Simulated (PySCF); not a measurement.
**Checking a proposed structure**

A compound C8H13PSi gives the data below (simulated from a calculation) and was assigned the structure `C[Si](C)(C)c1ccpcc1`.

$^{13}$C{$^{1}$H} NMR (computed): δ 169.9 (CH), 166.3 (CH), 151.8 (C), 138.4 (CH), 136.5 (CH), -0.7 (CH3, 3C).

$^{1}$H NMR (400 MHz, computed): δ 9.30 (m, 1H), 9.26 (m, 1H), 8.15 (m, 1H), 7.85 (m, 1H), 0.30 (s, 9H).

- GFN2-xTB structure
- PBE0/pcSseg-1 with gauge-including orbitals
- code: PySCF 2.14
- in vacuum, one computed conformer, averaged over atoms made equivalent by symmetry, fast rotation or ring inversion, no relativistic terms

Referencing at the same level of theory: $^{1}$H (σref 31.72), $^{13}$C (σref 186.93) vs TMS.

(1) Compare with the shifts computed for the proposed structure, pairing carbons in order of shift.

(2) Which isomer fits?

Answers

(1) Structure with atom numbers: `[CH3:1][Si:2]([CH3:3])([CH3:4])[c:5]1[cH:6][cH:7][p:8][cH:9][cH:10]1`; H(Xn) means a hydrogen on atom n.

```csv
atom,computed for proposal,given list,difference
C7,163.8,169.9,-6.1
C9,163.8,166.3,-2.5
C5,146.6,151.8,-5.2
C6,142.9,138.4,+4.5
C10,142.9,136.5,+6.4
C1,-0.7,-0.7,+0.0
C3,-0.7,-0.7,+0.0
C4,-0.7,-0.7,+0.0
```

The rms difference is 4.1 ppm and the largest +6.4 ppm at C10 (aromatic CH). The proposal also would give 4 carbon signals, not 6. The proposal doesn't fit.

(2) SMILES C[Si](C)(C)c1cccpc1.

δC 169.9, 166.3, 138.4, 136.5: aromatic CH. δC 151.8: substituted aromatic carbon. δC -0.7: methyl carbon bonded to Si; an electropositive neighbour leaves it electron-rich and shielded. δH 9.30, 9.26, 8.15, 7.85: hydrogen on an aromatic CH; the ring current deshields protons in the ring plane.

The data come from this structure; uniqueness wasn't tested.

Splittings by $^{31}$P in the carbon and heteronuclear signals aren't shown, as no couplings were computed. Shifts are as computed. Against solution values, carbons near 30 ppm lie about +3 ppm off and those near 130 ppm about +5 ppm. Of 1211 compounds with measured shifts, 218 miss one by over three times the rms of a fit or turn the order of signals round; such compounds aren't used in these exercises. No couplings were computed; multiplicities are counted from neighbouring protons, with m where these are inequivalent, close in shift, in a saturated or five-membered ring or joined by F or P, and br s for small geminal =CH2 splittings.

Time and hardware: of two timed runs behind this (PBE0/pcSseg-1 NMR shielding; inputs of 23 atoms), the shorter took 2.7 min of wall time and the longer 2.8 min, on one thread (processor not recorded).
